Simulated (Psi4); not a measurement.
C3H6O3, charge +1, doublet (typed; the unrestricted solution is spin-contaminated), geometry from GFN2-xTB (a state made from the parent by changing its charge; the spin is typed, not shown lowest); MP2/STO-3G (Psi4).

This input is right and runs as meant.

Input for Psi4:
```
memory 2 GB

molecule mol {
1 2
C 
O  1 1.383505
C  2 1.348583 1 118.638561
O  3 1.185846 2 126.559673 1 -0.633276
O  3 1.348583 4 126.559673 2 -179.694991
C  5 1.383505 3 118.638561 4 0.633276
H  1 1.097471 2 112.311322 3 19.393092
H  1 1.101593 7 114.451523 2 -122.165818
H  1 1.108977 7 108.473252 8 -115.468859
H  6 1.101593 5 106.929874 3 -145.734750
H  6 1.108977 10 103.893937 5 116.843876
H  6 1.097471 10 114.451524 11 118.102396
}

set basis sto-3g
set reference uhf

energy('mp2')
print_variables()
```

It converges to -337.21396 Eh.

Edit:
```diff
 set reference uhf
+set docc [24, 1]
```

Q: What does the program do after this edit?

A: docc doesn't fit the electrons and irreps. The program stops before any SCF cycle: `Fatal Error: Input DOCC array has the wrong dimensions`.

Edit:
```diff
 H  6 1.097471 10 114.451524 11 118.102396
+symmetry d2h
 }
```

Q: What happens when this is run?

A: A point group was forced that the molecule lacks. The program stops before any SCF cycle: `Fatal Error: User specified point group (D2h) is not a subgroup of the highest`.

Edit:
```diff
 H  6 1.101593 5 106.929874 3 -145.734750
-H  6 1.108977 10 103.893937 5 116.843876
+H  6 1.108977 10 1.813291 5 116.843876
 H  6 1.097471 10 114.451524 11 118.102396
```

Q: What happens when this is run?

A: The angle in row 11 of the Z-matrix is in radians. The program stops before any SCF cycle: `qcelemental.exceptions.ValidationError: Following atoms are too close: [(9, np.int64(10), np.float64(0.03574918721632687))]`.

Edit:
```diff
-memory 2 GB
+memory 2 MB
```

Q: What does the program do after this edit?

A: The memory is far too small. The program stops before any SCF cycle: `psi4.driver.p4util.exceptions.ValidationError: set_memory(): Requested 1.91 MiB (2.0 MB); minimum 250 MiB (263 MB). Please, sir, I want some more.`.
